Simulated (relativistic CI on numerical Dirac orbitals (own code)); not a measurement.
# Calculated levels, Ra80+

Calculated at this level of theory: Dirac-Coulomb-Breit CI, separate exchange-only KLI orbitals for each configuration, model QED (radiative potential, 1s self-energy scaled to tabulated hydrogen-like ionisation energies), unscaled Slater integrals (own radial code, finite nucleus).

CI space (outside the closed core 1s2): 2s²2p⁴, 2s2p⁵, 2p⁶, 2s²2p³3s, 2p⁵3s, 2s²2p³3p, 2p⁵3p, 2s²2p³3d, 2p⁵3d, 2s2p⁴3s, 2s2p⁴3p, 2s2p⁴3d, 2s²2p³4s, 2s²2p³4p, 2s²2p³4d, 2s²2p³4f, 2s²2p²3s², 2s²2p²3s3p, 2s²2p³5s, 2s²2p²3s3d, 2s²2p³5p, 2s²2p²3p², 2s²2p³5d, 2s2p⁴4s, 2s²2p³5f, 2s²2p³5g, 2s2p⁴4p, 2s²2p²3p3d, 2s2p⁴4d, 2s2p⁴4f, 2s2p³3s², 2s²2p²3d², 2s2p³3s3p, 2s2p³3s3d, 2s2p³3p², 2s2p³3p3d. Levels of other configurations are missing.

The lowest level is 2s²2p⁴ ³P2, with 67 % of that term; Hund's rules for 2s²2p⁴ give ³P with J = 2, in agreement.

```csv
No.,Configuration,Term,J,E (eV),%,Next component (%)
1,2s²2p⁴,³P,2,0.0,67,33 ¹D
2,2s²2p⁴,¹S,0,79.8,66,34 ³P
3,2s²2p⁴,³P,1,3175.6,100,
4,2s²2p⁴,¹D,2,3193.6,67,33 ³P
5,2s2p⁵,³P°,2,3717.7,100,
6,2s2p⁵,¹P°,1,3827.5,64,36 ³P°
7,2s²2p⁴,³P,0,6412.4,66,34 ¹S
8,2s2p⁵,³P°,0,6911.8,100,
9,2s2p⁵,³P°,1,6954.5,64,36 ¹P°
10,2p⁶,¹S,0,7592.6,99,
11,2p³(2P°)3s,³P°,2,12202.0,49,23 ⁵S°
12,2p³(2P°)3s,¹P°,1,12213.7,33,28 ³D°
13,2p³(2P°)3p,³P,1,12365.5,33,19 ⁵P
14,2p³(2P°)3p,³D,2,12366.0,26,22 ¹D
15,2p³(2P°)3p,³D,3,13278.7,51,23 ⁵P
16,2p³(4S°)3p,³P,1,13279.8,34,29 ¹P
17,2p³(2P°)3p,³P,2,13317.0,46,22 ¹D
18,2p³(2D°)3p,³P,0,13351.4,68,32 ¹S
19,2p³(2P°)3d,³D°,2,13427.2,33,29 ³F°
20,2p³(2P°)3d,³F°,3,13436.5,27,23 ¹F°
21,2p³(2P°)3d,³D°,1,13442.0,36,27 ³P°
22,2p³(2P°)3d,³P°,0,13449.3,66,23 ⁵D°
23,2p³(2P°)3d,³F°,4,13642.6,52,23 ⁵D°
24,2p³(4S°)3d,³D°,2,13657.6,34,29 ³P°
25,2p³(2P°)3d,³D°,3,13676.1,49,21 ¹F°
26,2p³(4S°)3d,³D°,1,13693.7,31,30 ¹P°
27,2p³(4S°)3s,⁵S°,2,15362.5,55,35 ³D°
28,2p³(4S°)3s,³S°,1,15378.2,55,44 ³D°
29,2p³(2D°)3s,³D°,3,15386.1,100,
30,2p³(2D°)3s,¹D°,2,15398.2,67,31 ³D°
31,2p³(2P°)3s,³P°,0,15460.2,100,
32,2p³(2P°)3s,³P°,1,15463.7,67,33 ¹P°
33,2p³(4S°)3p,⁵P,1,15520.4,46,22 ³D
34,2p³(2D°)3p,³F,2,15528.0,34,28 ³P
35,2p³(2D°)3p,³F,3,15543.1,44,33 ¹F
36,2p³(2D°)3p,³P,2,15602.7,49,22 ¹D
37,2p³(2P°)3p,³D,1,15614.6,74,22 ¹P
38,2p³(2P°)3p,³P,0,15681.9,65,34 ¹S
39,2s2p⁴(3P)<4P>3s,⁵P,3,15830.7,68,31 ³D
40,2s2p⁴(3P)<4P>3s,³P,2,15870.9,58,19 ³D
41,2s2p⁴(1S)<2S>3s,³S,1,15973.8,65,20 ⁵P
42,2s2p⁴(3P)<2P>3s,¹P,1,15984.1,35,34 ³D
43,2s2p⁴(3P)<2P>3s,³P,2,15994.2,58,19 ¹D
44,2s2p⁴(3P)<4P>3p,³D°,3,16003.0,41,23 ⁵D°
45,2s2p⁴(3P)<4P>3p,⁵P°,2,16003.4,29,26 ³P°
46,2s2p⁴(1S)<2S>3s,¹S,0,16024.1,65,34 ³P
47,2s2p⁴(1S)<2S>3p,³P°,1,16140.1,50,24 ¹P°
48,2s2p⁴(3P)<2P>3p,³P°,1,16141.7,33,22 ³D°
49,2s2p⁴(1S)<2S>3p,³P°,0,16141.8,77,20 ⁵D°
50,2s2p⁴(3P)<2P>3p,³D°,2,16143.0,30,26 ³F°
51,2p³(4S°)3p,⁵P,3,16440.1,55,23 ³F
52,2p³(4S°)3p,³P,0,16441.2,100,
53,2p³(4S°)3p,³P,2,16443.4,39,30 ³D
54,2p³(2D°)3p,¹P,1,16457.8,52,26 ³D
55,2p³(2D°)3p,³F,4,16461.5,100,
56,2p³(2D°)3p,³D,3,16462.5,71,26 ¹F
57,2p³(2D°)3p,³P,1,16512.1,78,11 ¹P
58,2p³(2D°)3p,¹D,2,16523.4,51,31 ³P
59,2p³(2P°)3p,³P,1,16552.7,52,27 ³S
60,2p³(2P°)3p,³D,2,16553.4,42,37 ¹D
61,2p³(4S°)3d,⁵D°,1,16599.1,48,37 ³D°
62,2p³(2D°)3d,³F°,2,16600.2,41,35 ⁵D°
63,2p³(4S°)3d,⁵D°,0,16602.1,55,24 ³P°
64,2p³(2D°)3d,³G°,3,16605.2,42,26 ³D°
65,2p³(2D°)3d,³G°,4,16617.5,50,39 ¹G°
66,2p³(2D°)3d,³F°,3,16637.0,39,28 ³D°
67,2p³(2D°)3d,³D°,2,16641.2,40,29 ³P°
68,2p³(2D°)3d,³P°,1,16648.4,47,32 ³S°
69,2p³(2P°)3d,³F°,2,16692.5,71,19 ¹D°
70,2p³(2P°)3d,³D°,1,16719.1,49,33 ¹P°
```

Energies count from the lowest computed level; ° marks odd parity. Percentages are summed over parent terms; the parents shown are those of the largest component, closed shells are left out there, and <> holds an intermediate term.

The mean weight of the leading LS term, summed over parents, in these 70 levels is 56 %, and that of the leading jj configuration (from the same eigenvectors) 100 %, so jj coupling describes them better and the LS labels are nominal.

At this charge energies of transitions that change n are usually good to better than 1 %, and those within a shell (Δn = 0) to a few per cent.

LS names give the leading component of a level, which can be under half, so a name can repeat, a term be missing and a line seem to break the LS rules.

Run time: the run behind this took 4.4 s of wall time on one thread (processor not recorded).
